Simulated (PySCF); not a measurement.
The aim was a calculation of CH6AlFGeO (SMILES C[O][Al]([F])[GeH3]), singlet, geometry from GFN2-xTB (such geometries of metal compounds can be far from the true shape) with CASSCF(4,5)/STO-3G (PySCF).

Here is a job for PySCF.
```python
from pyscf import gto, scf, mcscf
import numpy

mol = gto.Mole()
mol.atom = '''
    Al   -0.524033   -0.655099    0.217621
    F    -1.297943   -1.395016    1.481962
    Ge    0.830399    1.293022    0.539203
    H     2.265564    1.131883    0.117740
    H     0.399144    2.506532   -0.238513
    H     0.944908    1.811369    1.944962
    O    -0.617629   -1.208747   -1.330216
    C    -0.739454   -1.740815   -2.619830
    H     0.243463   -2.044339   -2.986137
    H    -1.399966   -2.609820   -2.607352
    H    -1.154196   -0.986021   -3.291201
'''
mol.basis = 'sto-3g'
mol.charge = 0
mol.spin = 0
mol.verbose = 4
mol.build()

mf = scf.RHF(mol)
mf.kernel()
mc = mcscf.CASSCF(mf, 4, 5)
mc.fix_spin_(ss=0.0)
mc.kernel()
occ = numpy.linalg.eigvalsh(mc.fcisolver.make_rdm1(mc.ci, mc.ncas, mc.nelecas))[::-1]
ss = mc.fcisolver.spin_square(mc.ci, mc.ncas, mc.nelecas)[0]
print('natural occupations', occ.round(4), ' <S^2>', round(ss, 4))
```

The log (banner, timings and long lists left out):

```
******** <class 'pyscf.scf.hf.RHF'> ********
method = RHF
initial guess = minao
damping factor = 0
level_shift factor = 0
DIIS = <class 'pyscf.scf.diis.CDIIS'>
diis_start_cycle = 1
diis_space = 8
diis_damp = 0
SCF conv_tol = 1e-09
SCF conv_tol_grad = None
SCF max_cycles = 50
direct_scf = True
direct_scf_tol = 1e-13
Set gradient conv threshold to 3.16228e-05
Initial guess from minao.
init E= -2500.88735958936
  HOMO = -0.47678983086163  LUMO = -0.0786582380150759  gap/eV = 10.83371
cycle= 1 E= -2503.47645693381  delta_E= -2.59  |g|= 0.655  |ddm|= 3.78
  HOMO = -0.169931204935587  LUMO = 0.336615485214566  gap/eV = 13.78384
cycle= 2 E= -2503.63877994169  delta_E= -0.162  |g|= 0.152  |ddm|= 1.16
  HOMO = -0.27440603209593  LUMO = 0.336121129117221  gap/eV = 16.61329
cycle= 3 E= -2503.64681754516  delta_E= -0.00804  |g|= 0.0358  |ddm|= 0.239
  HOMO = -0.273709360644437  LUMO = 0.330970538482581  gap/eV = 16.45418
cycle= 4 E= -2503.64746163595  delta_E= -0.000644  |g|= 0.00892  |ddm|= 0.0653
  HOMO = -0.27635535809641  LUMO = 0.32916309427026  gap/eV = 16.47700
cycle= 5 E= -2503.64751975349  delta_E= -5.81e-05  |g|= 0.00195  |ddm|= 0.0241
  HOMO = -0.275765536431628  LUMO = 0.329513122362915  gap/eV = 16.47047
cycle= 6 E= -2503.64752286031  delta_E= -3.11e-06  |g|= 0.000537  |ddm|= 0.00511
  HOMO = -0.275803860749898  LUMO = 0.329468440855614  gap/eV = 16.47030
cycle= 7 E= -2503.6475231398  delta_E= -2.79e-07  |g|= 9.66e-05  |ddm|= 0.00185
  HOMO = -0.275806118469812  LUMO = 0.329470171071946  gap/eV = 16.47041
cycle= 8 E= -2503.64752314884  delta_E= -9.04e-09  |g|= 2.14e-05  |ddm|= 0.000316
  HOMO = -0.275803645994695  LUMO = 0.329470295596967  gap/eV = 16.47034
cycle= 9 E= -2503.64752314925  delta_E= -4.07e-10  |g|= 4.17e-06  |ddm|= 7.08e-05
  HOMO = -0.275804003924946  LUMO = 0.32947109210718  gap/eV = 16.47037
Extra cycle  E= -2503.64752314926  delta_E= -1.18e-11  |g|= 1.63e-06  |ddm|= 8.84e-06
converged SCF energy = -2503.64752314926
Traceback (most recent call last):
  File "input.py", line 28, in <module>
  File "site-packages/pyscf/mcscf/mc1step.py", line 870, in kernel
  File "site-packages/pyscf/mcscf/casci.py", line 875, in check_sanity
  File "site-packages/pyscf/mcscf/casci.py", line 825, in ncore
AssertionError
```

Problem. Diagnose this run.

Solution. The numbers of orbitals and electrons are swapped; PySCF takes orbitals first. The run stops with an error: `AssertionError`. Mend: CASSCF(mf, 5, 4).
```diff
 mf.kernel()
-mc = mcscf.CASSCF(mf, 4, 5)
+mc = mcscf.CASSCF(mf, 5, 4)
 mc.fix_spin_(ss=0.0)
```
The mended run converges to -2503.67552 Eh.
